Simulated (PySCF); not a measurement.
Geometry (Å), atoms numbered from 1 in this order:
```xyz
19

Cu   -0.8561   -1.2884    0.8660
O     0.7573   -1.2508   -0.2879
C     1.2112   -0.2017   -0.7940
C     2.4697   -0.4369   -1.6451
F     2.2118   -1.3226   -2.6047
F     3.4454   -0.9277   -0.8820
F     2.9238    0.6748   -2.2245
C     0.7259    1.1085   -0.6747
C    -0.4056    1.4286    0.0892
C    -0.8617    2.8954    0.1320
F    -2.1056    2.9949   -0.3324
F    -0.0879    3.7026   -0.5931
F    -0.8537    3.3396    1.3864
O    -1.1313    0.6696    0.7681
H     1.2446    1.9071   -1.1986
P    -1.9227   -2.9186    1.8061
H    -1.2093   -3.9939    2.3984
H    -2.7915   -3.6977    0.9979
H    -2.8271   -2.6894    2.8773
```

Geometry: PBE0-D3(BJ)/def2-SVP; GIAO shifts from PySCF, gas phase, non-relativistic, averaged over equivalent atoms.

At PBE/pcSseg-1 (pcSseg-2 on Cu) (338 basis functions):
| atoms | δ (ppm) |
| --- | --- |
| O2/O14 | 362.8 |
| C3/C9 | 179.2 |
| C4/C10 | 127.6 |
| C8 | 93.5 |
| F5/F6/F7/F11/F12/F13 | -107.5 |
| H15 | 6.42 |
| H17/H18/H19 | 3.98 |
| P16 | -235.2 |

δ = σ(ref) − σ, references computed at the same level: H2O for ¹⁷O (334.63 ppm); TMS for ¹³C (180.03 ppm), ¹H (31.20 ppm); CFCl3 for ¹⁹F (144.73 ppm); H3PO4 for ³¹P (295.64 ppm).

Predict the values at PBE0/pcSseg-1 (pcSseg-2 on Cu) on the same geometry.

Answers


| atoms | δ at PBE0/pcSseg-1 (pcSseg-2 on Cu) | change |
| --- | --- | --- |
| O2/O14 | 358.9 | -3.9 |
| C3/C9 | 184.9 | +5.7 |
| C4/C10 | 122.5 | -5.1 |
| C8 | 92.7 | -0.8 |
| F5/F6/F7/F11/F12/F13 | -91.6 | +15.9 |
| H15 | 6.43 | +0.01 |
| H17/H18/H19 | 3.71 | -0.27 |
| P16 | -233.5 | +1.7 |

Chemical shifts δ = σref − σ; H2O for ¹⁷O (σref 334.56); ¹³C (σref 184.41) and ¹H (σref 31.27) against TMS; CFCl3 for ¹⁹F (σref 177.25); ³¹P (σref 310.13) vs H3PO4, all at this level.

The largest change is at F5/F6/F7/F11/F12/F13 (fluorine bonded to C). Cost: 338 basis functions. The order of the carbon signals is the same at both levels.

The averaged F atoms aren't alike in the static structure (σ from 246 to 262 ppm); the average presumes fast exchange among these sites. Unscaled 19F shifts against computed CFCl3 carry errors that often reach 10 to 50 ppm. Unscaled 17O shifts of doubly bonded oxygen tend to come out too high, by tens of ppm or more. Experimental scales use liquid or dissolved standards, which lie at an offset from isolated H2O (liquid H2O: subtract about 36 ppm) and H3PO4.

Wall-clock times with 19 atoms in the input: PBE0/pcSseg-1 Cu:pcSseg-2 NMR shielding, 60 s; PBE/pcSseg-1 Cu:pcSseg-2 NMR shielding, 60 s. They ran on 2 threads of AMD EPYC 9R45. This isn't a like-for-like benchmark. The hosts were shared with other jobs.
